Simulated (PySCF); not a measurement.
**Telling isomers of C$_{8}$H$_{9}$NSi apart by NMR**

All values are calculated (PySCF): GIAO PBE0/pcSseg-1 shieldings, coordinates at the GFN2-xTB level. A single conformation, one averaged value for each set of equivalent atoms, non-relativistic Hamiltonian, isolated molecule.

Referencing at the same level of theory: ¹H and ¹³C vs TMS. Where no couplings were computed, multiplicities follow the n + 1 count of equivalent neighbours, and m marks all less simple cases (inequivalent or close neighbours, rings, F or P nearby). Shifts are as computed. Against solution values, carbons near 30 ppm lie about +3 ppm off and those near 130 ppm about +5 ppm. Of 1309 compounds with measured shifts, 239 miss one by over three times the rms of a fit or turn the order of signals round; such compounds aren't used in these exercises.

(1) Tabulate the signals of `N#CC1(/C=C\[SiH3])C=CC=C1`, `C=C1C=C(C)C([SiH2]C#N)=C1`, `C#C[Si@@H]1CCC=C(C#N)C1`, `C#CC(=C)C(=C)[SiH2]CC#N` and their relative energies.

(2) What is the quickest way to tell C#C[Si@@H]1CCC=C(C#N)C1 from C#CC(=C)C(=C)[SiH2]CC#N?

(3) What is the quickest way to tell N#CC1(/C=C\[SiH3])C=CC=C1 from C=C1C=C(C)C([SiH2]C#N)=C1?

(4) What is the quickest way to tell C=C1C=C(C)C([SiH2]C#N)=C1 from C#C[Si@@H]1CCC=C(C#N)C1?

Answers

(1) 
| SMILES | carbon types | δC | δH | E rel. (kcal/mol) |
| --- | --- | --- | --- | --- |
| N#CC1(/C=C\[SiH3])C=CC=C1 | 2×C 6×CH | 151.6, 148.4, 145.0, 132.0, 121.9, 56.4 | 7.05 (d, 1H), 6.93 (m, 2H), 6.68 (d, 2H), 6.13 (m, 1H), 3.82 (d, 3H) | 30.4 |
| C=C1C=C(C)C([SiH2]C#N)=C1 | 4×C 2×CH 1×CH2 1×CH3 | 159.6, 156.7, 147.8, 140.2, 132.9, 126.8, 124.7, 18.5 | 6.75 (s, 1H), 6.27 (s, 1H), 6.19 (m, 1H), 6.11 (m, 1H), 4.86 (s, 2H), 2.54 (s, 3H) | 0.0 |
| C#C[Si@@H]1CCC=C(C#N)C1 | 3×C 2×CH 3×CH2 | 159.0, 125.1, 118.6, 105.0, 88.3, 26.5, 17.7, 11.6 | 7.15 (m, 1H), 4.49 (m, 1H), 2.73 (m, 1H), 2.19 (m, 1H), 2.11 (m, 1H), 1.98 (d, 1H), 1.70 (m, 1H), 1.16 (m, 1H), 0.77 (m, 1H) | 16.2 |
| C#CC(=C)C(=C)[SiH2]CC#N | 4×C 1×CH 3×CH2 | 146.2, 141.2, 138.8, 134.4, 121.2, 90.9, 85.0, -4.4 | 6.99 (br s, 1H), 6.23 (br s, 1H), 5.79 (br s, 1H), 5.72 (br s, 1H), 4.79 (t, 2H), 2.85 (s, 1H), 1.74 (t, 2H) | 48.6 |

Energies are electronic energies at PBE0/pcSseg-1 on these geometries, without zero-point or thermal terms, each for the one conformer computed, which needn't be the lowest.

(2) Both give the same number of carbon signals, but DEPT or the intensities differ. The first has an alkene CH at 159.0 ppm, the second a terminal =CH2 carbon at 141.2 ppm. Their most deshielded carbons lie at 159.0 and 146.2 ppm.

(3) Count the carbon signals: 6 against 8. The first has an allylic quaternary sp3 carbon (C) at 56.4 ppm, the second a terminal =CH2 carbon at 132.9 ppm. Their most deshielded carbons lie at 151.6 and 159.6 ppm.

(4) Both give the same number of carbon signals, but DEPT or the intensities differ. The first has a terminal =CH2 carbon at 132.9 ppm, the second an allylic sp3 CH2 at 26.5 ppm. Their most deshielded carbons lie at 159.6 and 159.0 ppm. In the proton spectra the most deshielded non-exchanging signals are 6.75 (s, 1H) and 7.15 (m, 1H).

Cost: 4 timed runs behind this (PBE0/pcSseg-1 NMR shielding; inputs of 19 atoms) took 81 s to 1.7 min of wall time each, on one thread of Arm Neoverse N1. The hosts were shared with other jobs, which can slow a run.
